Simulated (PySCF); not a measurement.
The PySCF input, for digermane with one Ge–H bond (Ge2–H8) stretched to 1.25 times its relaxed length:
```python
from pyscf import gto, scf

mol = gto.M(
    atom='''
Ge   -1.17547558    0.12031447   -0.01616232
Ge    1.17547558   -0.12031447    0.01616232
H    -1.83910444   -0.70892524   -1.07255537
H    -1.62122062    1.52722241   -0.27292961
H    -1.82715328   -0.27710333    1.27278427
H     1.62480881   -1.45976226    0.51414555
H     1.85937790    0.88294663    0.89351790
H     1.96024566    0.07460584   -1.67274400
''',
    basis='6-31g',
    verbose=5,
)

mf = scf.RHF(mol)
mf.kernel()
mo_i, mo_e, stable_i, stable_e = mf.stability(internal=True, external=True, return_status=True, nroots=6, tol=1e-6)
print('internally stable:', stable_i, ' externally stable:', stable_e)
if not stable_e:
    umf = mf.to_uhf() if not hasattr(mf, 'xc') else mf.to_uks()
    umf.scf_summary = {}
    umf.kernel(umf.make_rdm1(mo_e, umf.mo_occ))
```

Problem. Predict the dipole moment from HF/6-31G in PySCF.

Solution. 0.89 D

Problem. Estimate the HOMO-LUMO gap that HF/6-31G returns for this input.

Solution. 13.83 eV

Problem. Estimate the number of basis functions that HF/6-31G returns for this input.

Solution. 66

Problem. What is the computed Mulliken (on the basis functions themselves) charges in atom order (HF/6-31G)?

Solution. Ge1 0.42, Ge2 0.40, H3 -0.13, H4 -0.13, H5 -0.13, H6 -0.14, H7 -0.14, H8 -0.15

Problem. What HOMO energy does HF/6-31G give?

Solution. -10.98 eV

Problem. What nuclear repulsion energy does HF/6-31G give?

Solution. 328.0409 Eh
